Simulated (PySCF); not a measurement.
C3HBrCl2, SMILES ClC(Cl)=C=CBr. Heavy atoms are numbered as in [Cl:1][C:2]([Cl:3])=[C:4]=[CH:5][Br:6]. Hydrogens are named by the atom that carries them.

Coordinates come from a TPSSh-D3(BJ)/def2-SVP optimisation. The structure was generated by enumeration, and PubChem lists no compound with its InChIKey, so it may never have been made.

These are PySCF with PBE/def2-TZVP values and carry that method's errors.

Atomic charges (e), one atom of each kind:

| atom | meta-Löwdin | Löwdin | IAO | Mulliken |
|---|---|---|---|---|
| Cl1 | 0.02 | 0.42 | 0.04 | -0.03 |
| C2 | -0.02 | -0.78 | -0.07 | -0.06 |
| C4 | -0.04 | ? | -0.03 | 0.11 |
| C5 (CH) | -0.14 | -0.40 | -0.21 | -0.14 |
| Br6 | 0.01 | ? | 0.05 | -0.02 |
| H on C5 | 0.16 | ? | 0.19 | 0.17 |

Q: Fill in the missing entries. (Estimate from the structure and the level; the computed values follow.)

A: 
- C4, Löwdin: -0.15
- Br6, Löwdin: 0.33
- H on C5, Löwdin: 0.15

Computed Mayer and Wiberg (Löwdin basis) orders of the bonds:
```csv
bond,Mayer,Wiberg
Cl1–C2,1.22,1.72
C2–Cl3,1.22,1.72
C2–C4,1.65,2.01
C4–C5,1.89,2.09
C5–Br6,1.13,1.62
```
